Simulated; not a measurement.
Neutral tin, 50 electrons, occupied as [Kr] 4d10 5s2 5p1 5d1 (not the ground configuration). Method: Dirac Kohn-Sham, PBEsol, spin-unpolarised, spherical densities, point nucleus; open shells fill j = l - 1/2 first; computed with a radial shooting solver on a logarithmic mesh with Libxc functionals.

Unscreened Slater integrals over Kohn-Sham orbitals (cm^-1). Large and small components are both included. Empty in this configuration: 5p3/2.

\begin{tabular}{lr}
integral & value \\ \hline
F0(5d3/2,5d3/2) & 22708 \\
F2(5d3/2,5d3/2) & 11101 \\
F0(5d3/2,5p1/2) & 30188 \\
G1(5d3/2,5p1/2) & 6034.6 \\
F0(5d3/2,5s1/2) & 30583 \\
G2(5d3/2,5s1/2) & 2508.1 \\
F0(5d3/2,4d5/2) & 31128 \\
F2(5d3/2,4d5/2) & 2021.3 \\
G2(5d3/2,4d5/2) & 372.72 \\
G4(5d3/2,4d5/2) & 290.18 \\
F0(5d3/2,5p3/2) & 30091 \\
F2(5d3/2,5p3/2) & 8138.9 \\
G1(5d3/2,5p3/2) & 6618.1 \\
G3(5d3/2,5p3/2) & 3909.4 \\
F0(5p1/2,5p1/2) & 69010 \\
F0(5p1/2,5s1/2) & 75795 \\
G1(5p1/2,5s1/2) & 49405 \\
F0(5p1/2,4d5/2) & 87486 \\
G3(5p1/2,4d5/2) & 7247.2 \\
F0(5p1/2,5p3/2) & 67584 \\
G2(5p1/2,5p3/2) & 35669 \\
F0(5s1/2,5s1/2) & 85473 \\
F0(5s1/2,4d5/2) & 105030 \\
G2(5s1/2,4d5/2) & 14644 \\
F0(5s1/2,5p3/2) & 73838 \\
G1(5s1/2,5p3/2) & 46511 \\
F0(4d5/2,4d5/2) & 180290 \\
F2(4d5/2,4d5/2) & 90052 \\
F4(4d5/2,4d5/2) & 59141 \\
F0(4d5/2,5p3/2) & 84319 \\
F2(4d5/2,5p3/2) & 21192 \\
G1(4d5/2,5p3/2) & 7326.7 \\
G3(4d5/2,5p3/2) & 6339.7 \\
F0(5p3/2,5p3/2) & 66258 \\
F2(5p3/2,5p3/2) & 35079 \\
\end{tabular}

Cost: the run behind this needed 0.2 s on one thread (processor not recorded).
